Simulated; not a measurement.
Kohn–Sham single points on CH3AlClFO, SMILES `O[CH2][Al]([F])[Cl]`.

```yaml
crystal:
  periodic: [false, false, false]
  atoms:
    - {symbol: O, position_ang: [0.078030, 0.072966, 1.669220]}
    - {symbol: C, position_ang: [0.051277, -0.710717, 0.482335]}
    - {symbol: Al, position_ang: [-0.257442, 0.362572, -1.128845]}
    - {symbol: F, position_ang: [-0.836781, -0.255179, -2.536238]}
    - {symbol: Cl, position_ang: [0.219420, 2.396547, -1.061437]}
    - {symbol: H, position_ang: [0.655140, 0.829143, 1.537360]}
    - {symbol: H, position_ang: [0.955634, -1.330415, 0.385989]}
    - {symbol: H, position_ang: [-0.773078, -1.421917, 0.595717]}
basis:
  gaussian: {orbitals: def2-TZVPP}
hamiltonian: {xc: {name: BHLYP}, dispersion: d4}
output: {orbitals: {seedname: orbitals}}
```

```sh
$ dft run in.yaml --threads 2 --pin off --events-out ev --progress --plain --max-ram 4352MiB
```

It prints (some lines left out):

```
Functional definition: BHLYP
1399 factors; their error is unknown
mean field evaluation 1: about -24968.2051 eV, gradient 5.6e1 eV
mean field evaluation 2: about -24966.9296 eV, gradient 6.5e1 eV
mean field evaluation 4: about -24973.6284 eV, gradient 2.0e0 eV
mean field evaluation 8: about -24973.7655 eV, gradient 4.0e-2 eV
mean field evaluation 16: about -24973.7655 eV, gradient 2.9e-5 eV
mean field -24973.76552036 eV, -917.7689550471 hartree, gradient 2.9e-5 eV, S^2 0.000000; 0 other end points of the search recorded, 0 dependent functions left out
reference -24973.76570234 eV, -917.7689617348 hartree; 28, 28 occupied and 191, 191 virtual orbitals, 1399 factors
Total energy: -24973.97473336 eV, -917.7766434828 hartree
```

Run time 4.8 s (2 threads of an Arm Neoverse V1 on a shared host); peak host memory 0.52 GiB.

With the line `hamiltonian: {xc: {name: revPBE}, dispersion: d4}` (abridged; 3.2 s):

```
Functional definition: revPBE
mean field evaluation 16: about -24970.5398 eV, gradient 1.8e-4 eV
mean field -24970.53978973 eV, -917.6504116327 hartree, gradient 6.1e-5 eV, S^2 0.000000
Total energy: -24970.98800762 eV, -917.6668833363 hartree
```

Changing it to `hamiltonian: {xc: {name: LC-wPBE}}` (abridged; 4 s):

```
Functional definition: LC-wPBE
mean field evaluation 16: about -24967.3237 eV, gradient 4.8e-5 eV
mean field -24967.32368463 eV, -917.5322219504 hartree, gradient 4.9e-5 eV, S^2 0.000000
Total energy: -24967.32368464 eV, -917.5322219506 hartree
```

Changing it to `hamiltonian: {xc: {name: B2PLYP}}` (abridged; 8.5 s):

```
Functional definition: B2PLYP
mean field evaluation 16: about -24957.8760 eV, gradient 1.9e-4 eV
mean field -24957.87595209 eV, -917.1850241833 hartree, gradient 6.3e-6 eV, S^2 0.000000
13 core orbitals not correlated: weight in the atoms' cores, before any rotation towards them, 1.000 or more for the frozen orbitals, at most 0.000 for the correlated occupied ones
second order -30.15576008 eV of doubles, -0.00000000 eV of singles
Total energy: -24966.01817767 eV, -917.4842454546 hartree
```

With the line `hamiltonian: {xc: pbe, dispersion: d4}` and forces (abridged; 3.8 s):

```
Functional definition: PBE
mean field evaluation 16: about -24961.2806 eV, gradient 6.7e-3 eV
mean field -24961.28063422 eV, -917.3101439439 hartree, gradient 3.8e-5 eV, S^2 0.000000
Total energy: -24961.44005229 eV, -917.3160024499 hartree
Atom 0 force    -0.290268    -0.086765     0.497744 eV/Å
Atom 1 force     0.019101    -0.080694    -0.186915 eV/Å
Atom 2 force     0.103915     0.043919     0.259361 eV/Å
Atom 3 force    -0.198922    -0.210042    -0.478024 eV/Å
Atom 4 force     0.062926     0.266717     0.025176 eV/Å
Atom 5 force     0.283047     0.374226    -0.073801 eV/Å
Atom 6 force     0.188012    -0.154565    -0.058114 eV/Å
Atom 7 force    -0.167811    -0.152795     0.014573 eV/Å
Dipole moment:     0.188240    -0.122243     0.081552 e Å
```

With the line `hamiltonian: {xc: {name: r2SCAN0}, dispersion: d4}` (abridged; 8.5 s):

```
Functional definition: r2SCAN0
mean field evaluation 16: about -24971.0435 eV, gradient 5.1e-5 eV
mean field -24971.04349326 eV, -917.6689223961 hartree, gradient 5.2e-5 eV, S^2 0.000000
Total energy: -24971.08967701 eV, -917.6706196178 hartree
```
